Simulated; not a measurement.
Relaxation path of [H5O4Si]+ (intended: SMILES O[Si](O)(O)[OH2+]) (every atom displaced at random, sigma 0.20 A). Level of theory: PBE0/def2-TZVP, restricted as run.

SMILES: O[Si](O)(O)[OH2+]
```xyz
10

O      1.0030    -0.0620     1.7161
Si     0.2465    -0.0569    -0.0718
O      0.0470    -1.3827    -0.9297
O      0.8128     1.5557    -0.1446
O     -1.4582    -0.0887    -0.2816
H      0.2972    -1.2465     2.2893
H      0.9636    -1.7997    -1.4200
H      1.4841     1.7539     0.1494
H     -1.4978     1.2823    -0.2404
H     -1.8980     0.0447    -1.0665
```
Charge +1, spin multiplicity 1.

Energy above the end point at the optimiser's evaluations (trial steps that it rejected included):

```
evaluation | kcal/mol
        1 | ############################## 233.73
        2 | ######### 73.38
        3 | ## 16.85
        5 |  1.59
        6 |  0.30
        7 |  0.33
        8 |  0.10
        9 |  0.15
       11 |  0.07
       12 |  0.06
       13 |  0.05
       14 |  0.04
       16 |  0.03
       17 |  0.03
       18 |  0.46
       19 |  0.00
       20 |  0.02
       22 |  0.00
       23 |  0.00
       24 |  0.00
```

Distances along the way (Å):

| evaluation | O1–H6 | O5–H9 | O1–Si2 |
|---|---|---|---|
| 1 | 1.49 | 1.37 | 1.94 |
| 5 | 0.98 | 0.98 | 1.58 |
| 10 | 0.96 | 0.97 | 1.59 |
| 14 | 0.96 | 0.97 | 1.59 |
| 19 | 0.96 | 0.97 | 1.59 |
| 24 | 0.96 | 0.97 | 1.59 |

Outcome: the intended bonds are there; minimum (C1).
